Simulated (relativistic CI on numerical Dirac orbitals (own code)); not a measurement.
# Sensitivity of the levels of Hs LXXIII to α and to the nuclear radius

Calculated at this level of theory: Dirac-Coulomb-Breit CI, KLI orbitals optimised for each configuration, derivatives by finite differences, unscaled Slater integrals, QED left out (own radial code, finite nucleus).

CI space (outside the closed core [Ar] 3d10): 4s2 4p6, 4s2 4p5 4d, 4s2 4p5 4f, 4s 4p6 4d, 4s 4p6 4f, 4p6 4d2, 4p5 4d3, 4p5 4d2 4f. Double excitations out of closed p, d and f shells are left out; levels of such configurations are missing from the list, as are those of other unlisted configurations, and high levels can miss mixing partners.

With x = (α/α₀)² − 1 an excitation energy changes as ω = ω₀ + qx; K = 2q/ω₀ is the relative enhancement. Terms are leading LS components, so labels can repeat. The field-shift factor is F = δν/δ⟨r²⟩ for the transition from the lowest level.

Lowest level 4s2 4p6 1S_0.

| Level | ω₀ (cm⁻¹) | q (cm⁻¹) | F (GHz/fm²) |
| --- | --- | --- | --- |
| 4s2 4p5 4d 3P°_0 | 2234903 | 217500 | 286 |
| 4s2 4p5 4d 3P°_1 | 2321431 | 231500 | 293 |
| 4s2 4p5 4d 3F°_3 | 2338205 | 217700 | 279 |
| 4s2 4p5 4d 3D°_2 | 2360048 | 219900 | 289 |
| 4s2 4p5 4d 3F°_4 | 3397754 | 1.385e+06 | 520 |
| 4s2 4p5 4d 1D°_2 | 3433455 | 1.387e+06 | 536 |
| 4s2 4p5 4d 3D°_3 | 3505804 | 1.387e+06 | 542 |
| 4s2 4p5 4d 1P°_1 | 3751302 | 1.413e+06 | 509 |
| 4s2 4p5 4f 3D_1 | 6072726 | 1.427e+06 | 731 |
| 4s2 4p5 4f 3G_4 | 6145777 | 1.406e+06 | 905 |
| 4s2 4p5 4f 3D_2 | 6155868 | 1.43e+06 | 825 |
| 4s2 4p5 4f 3F_3 | 6193820 | 1.41e+06 | 903 |
| 4s2 4p5 4f 3G_5 | 6466167 | 1.736e+06 | 992 |
| 4s2 4p5 4f 1F_3 | 6511755 | 1.748e+06 | 942 |
| 4s2 4p5 4f 3F_4 | 6560772 | 1.742e+06 | 997 |
| 4s2 4p5 4f 1D_2 | 6565179 | 1.746e+06 | 954 |
| 4s2 4p5 4d 3F°_2 | 8344163 | 1.019e+07 | -14500 |
| 4s2 4p5 4d 3D°_1 | 8604382 | 1.018e+07 | -14400 |
| 4s2 4p5 4d 3P°_2 | 9466856 | 1.137e+07 | -14200 |
| 4s2 4p5 4d 3F°_3 | 9501600 | 1.136e+07 | -14200 |
| 4s 4p6 4d 3D_1 | 10246145 | 1.062e+07 | -74300 |
| 4s 4p6 4d 3D_2 | 10296886 | 1.064e+07 | -74300 |
| 4s 4p6 4d 3D_3 | 11336147 | 1.18e+07 | -73200 |

At this charge energies of transitions that change n are usually good to better than 1 %, and those within a shell (Δn = 0) to a few per cent.

(1) Which transition from the lowest level has the largest |K|?

Answers

(1) 4s2 4p5 4d 3F°_2 at 8344163 cm⁻¹, K = 2.44.
